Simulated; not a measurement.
Gas-phase electronic energies from the program, PBE0-D4/def2-TZVP geometries. CBS: MP2 limit from def2 TZ/QZ plus the TZ coupled-cluster correction, frozen cores. Functionals use def2-TZVPP. Each species was taken in one conformer, which may not be the lowest.

Consider the substitution at a C–Si bond: `BC[SiH](O)F` + `C[SiH2]N` → `BCN[SiH2]C` + `O[SiH2]F`.

`BC[SiH](O)F`:

```xyz
11

B    -0.321   -1.376    0.841
C     0.398   -0.787   -0.381
Si   -0.175    0.974   -0.647
O    -0.157    1.863    0.720
F     0.813    1.612   -1.729
H     0.173   -1.309    1.931
H    -1.411   -1.861    0.739
H     0.146   -1.276   -1.329
H     1.486   -0.715   -0.279
H    -1.544    1.075   -1.183
H     0.590    1.800    1.316
```

`C[SiH2]N`:

Cartesian coordinates in Å:
```
C -0.518 -0.624 1.140
Si -0.274 -0.072 -0.631
N 1.054 0.980 -0.929
H -1.385 -1.286 1.220
H -0.686 0.231 1.800
H 0.356 -1.168 1.508
H -1.502 0.645 -1.072
H -0.066 -1.281 -1.475
H 1.021 1.944 -0.642
H 1.998 0.631 -0.919
```

`BCN[SiH2]C`:

```xyz
15

B    -1.506   -0.915    2.150
C    -0.427   -0.662    1.075
N    -0.448    0.596    0.367
Si    0.783    1.125   -0.709
C     0.941   -0.003   -2.188
H    -2.281   -0.062    2.482
H    -1.541   -1.983    2.690
H     0.519   -0.823    1.638
H    -0.439   -1.518    0.379
H    -1.067    1.279    0.769
H     0.403    2.504   -1.120
H     2.125    1.179   -0.047
H     0.008   -0.042   -2.755
H     1.735    0.347   -2.852
H     1.195   -1.021   -1.880
```

`O[SiH2]F`:

Cartesian coordinates in Å:
```
O -0.738 -0.142 1.027
Si 0.323 -0.086 -0.209
F 0.882 1.394 -0.415
H -1.604 0.254 0.916
H 1.451 -0.955 0.173
H -0.313 -0.465 -1.492
```

```csv
level,ΔE (kJ/mol)
ωB97M-V,108.7
HF/def2-TZVPP,98.3
MP2/def2-TZVPP,110.6
MP2/def2-QZVPP,111.4
```

(1) What does CCSD(T)/CBS give? (Estimate.)

Largest T1 diagnostic among the species: 0.012.

## Answers

(1) Computed: +108.7 kJ/mol. The listed levels differ from it by 0.0, -10.4, 1.9, 2.7 kJ/mol.

In def2-TZVPP, CCSD(T) changes the Hartree–Fock value by +8.7 kJ/mol (the triples alone add +1.1 kJ/mol) and MP2 changes it by +12.3 kJ/mol.

CCSD(T)/CBS has its own doubt, a few kJ/mol and more with outer-core shells, so smaller differences from it don't rank the levels.

Wall-clock times of runs on species here (6 to 15 atoms): PBE0-D4/def2-TZVPP single point (4 runs), 1.4 to 3.9 s each; B97M-V/def2-TZVPP single point (3 runs), 4.7 to 10 s each; wB97M-V/def2-TZVPP single point (4 runs), 6 to 16 s each; PBE0-D4/def2-TZVP relaxation (4 runs), 12 s to 2.6 min each; PBE0-D4/def2-TZVP vibrational analysis (3 runs), 38 s to 2.2 min each; CCSD(T)/def2-TZVPP single point (4 runs), 16 s to 18 min each. They ran on 2 to 4 threads of Arm Neoverse V1 (where recorded). Some hosts were shared with other jobs. The program was a development build.
